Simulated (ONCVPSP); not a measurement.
## U (Z = 92): ONCV pseudisation with PBEsol, fully relativistic reference atom.

| Property | Result |
| --- | --- |
| Element | uranium |
| Generator | ONCVPSP 4.0.1 |
| Type | optimised norm-conserving Vanderbilt (ONCV) |
| Functional | PBEsol |
| Relativity | fully relativistic |
| Frozen core | [Xe] 4f14 |
| Valence charge | 24 |
| Reference configuration | 5d10 5f3 6s2 6p6 6d1 7s2 |
| Partial waves | 6s+7s: rc 2.80 bohr, ncon 5, nbas 9, qcut 4.3 1/bohr, 3 projectors, debl 1 Ha; 6p: rc 2.05 bohr, ncon 4, nbas 7, qcut 4 1/bohr, 2 projectors, debl 0.9 Ha; 5d+6d: rc 1.30 bohr, ncon 4, nbas 9, qcut 9.5 1/bohr, 2 projectors; 5f: rc 0.40 bohr, ncon 4, nbas 8, qcut 27.6 1/bohr, 1 projector |
| Local potential | polynomial inside 0.35 bohr (lpopt 5, dvloc0 2 Ha) |
| Core correction | none |

Open shells are filled in proportion to 2j + 1.

Problem. Does this generation succeed?

Solution. No. ONCVPSP 4.0.1 stopped with "oncvpsp_r: lschvkbb convergence ERROR, n= 4 l= 3": the bound-state solver with the separable projectors failed. The 5f radius of 0.40 bohr lies inside the outermost node of the all-electron wave at 0.44 bohr.

Timing: the ONCVPSP run behind this lasted 3.4 s of wall time on one thread (processor not recorded).
